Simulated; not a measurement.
A set of 12 reactions (ligand exchange), with CCSD(T)/CBS values in kJ/mol:

```tsv
reaction	ΔE
`O=CCB(F)F` + CH₃NH₂ → `CNB(F)F` + `CC=O`	-114.8
`BC(=C)[SiH2][SiH3]` + `[CH3][AlH][OH]` → `B[O][AlH][CH3]` + `C=C[SiH2][SiH3]`	-117.1
`C[O][GeH]([OH])[Cl]` + `O[SiH3]` → `C[O][GeH]([Cl])[O][SiH3]` + H₂O	-20.7
`N[SiH]([SiH3])Br` + HCl → `N[SiH](Cl)Br` + SiH₄	-101.4
`CO[SiH](F)S` + `[OH][GeH3]` → `CO[SiH](F)[O][GeH3]` + H₂S	-80.3
`[CH3][GaH][SH]` + HCl → `[SH][GaH][Cl]` + CH₄	-131.2
`[NH2][Al]([Cl])[Cl]` + NH₃ → `[NH2][Al]([NH2])[Cl]` + HCl	74.7
`F[Si](F)(Cl)S[SiH2]Cl` + `NCF` → `FCN[SiH2]Cl` + `F[Si](F)(S)Cl`	10.7
`C[Si](S)(Cl)Cl` + HCl → `C[Si](Cl)(Cl)Cl` + H₂S	-38.3
`OC[SiH2]S` + `[AsH3]` → `OC[SiH2][AsH2]` + H₂S	29.1
`[SiH3][GeH2][SH]` + CH₃SH → `C[S][GeH2][SiH3]` + H₂S	-3.2
`O[SiH2][GeH3]` + `C[CH](O)[GaH2]` → `C[CH]([GaH2])O[SiH2][GeH3]` + H₂O	-9.5
```

Computed with an electronic-structure code on PBE0-D4/def2-TZVP structures; ΔE is electronic, products minus reactants. CBS: MP2 limit from def2 TZ/QZ plus the TZ coupled-cluster correction, frozen cores. This one scheme is used for every species. DFT in def2-TZVPP. B3LYP here is the variant with VWN-RPA as its local correlation; programs differ in this. For As, Br, Ga, Ge outer-core shells are correlated without core-valence functions, which leaves a few kJ/mol of doubt a bond. Scalar relativity is left out up to krypton. One conformer a species, not always the lowest. Close contacts that the SMILES don't draw, and that count in the energies: Ga···O 2.32 Å in `C[CH](O)[GaH2]`; O···Ga 2.40 Å in `C[CH]([GaH2])O[SiH2][GeH3]`.

Task: Give the mean, mean absolute and largest difference (level minus CCSD(T)/CBS, kJ/mol) for: r2SCAN-D4, B3LYP-D4, ωB97X-V, ωB97M-V, PBE, r2SCAN, HF/def2-TZVPP, MP2/def2-TZVPP, CCSD/def2-TZVPP, HF/def2-QZVPP, SCS-MP2/def2-QZVPP, HF/CBS(def2), MP2/CBS(def2), CCSD/CBS(def2). (Estimate.)

Result: The calculation gave: 
```
             level  mean  mean absolute  largest
         r2SCAN-D4   1.6            4.0      9.7
          B3LYP-D4  -1.1            2.4     -7.2
           ωB97X-V   0.7            2.5      5.7
           ωB97M-V   0.1            2.9     -6.0
               PBE   6.3            6.9     20.2
            r2SCAN   2.0            4.7     13.2
     HF/def2-TZVPP  -5.9           12.3    -24.4
    MP2/def2-TZVPP  -0.5            1.6     -7.8
   CCSD/def2-TZVPP  -1.3            2.8     -6.8
     HF/def2-QZVPP  -6.5           12.5    -23.8
SCS-MP2/def2-QZVPP  -1.4            2.8     -9.2
      HF/CBS(def2)  -6.5           12.5    -23.7
     MP2/CBS(def2)  -0.1            2.6     -9.9
    CCSD/CBS(def2)  -1.0            1.6     -3.2
```

The largest T1 diagnostic in the set is 0.014, for `O=CCB(F)F` (customary mark 0.02).

CCSD(T)/CBS is a level of theory with its own doubt, and the functionals carry their triple-zeta basis error, so these figures describe this set and don't rank the functionals.

Wall times of runs on species here (2 to 17 atoms): PBE0-D4/def2-TZVPP single point (41 runs), 0.2 to 8 s each on 2 to 4 threads, plus one NVIDIA H100 GPU for 4 of the runs; B97M-V/def2-TZVPP single point (36 runs), 0.55 to 17 s each on 2 to 4 threads, plus one NVIDIA H100 GPU for 2 of the runs; MP2/def2-QZVPP single point (30 runs), 4.3 to 57 s each on 2 to 4 threads, plus one NVIDIA H100 GPU for 5 of the runs; PBE0-D4/def2-TZVP vibrational analysis (35 runs), 0.8 s to 3.3 min each on 2 to 4 threads, plus one NVIDIA H100 GPU for 2 of the runs. They ran on various AMD EPYC, Arm Neoverse and Intel Xeon processors (where recorded). Some hosts and some GPUs were shared, so the times are rough. The program was a development build.
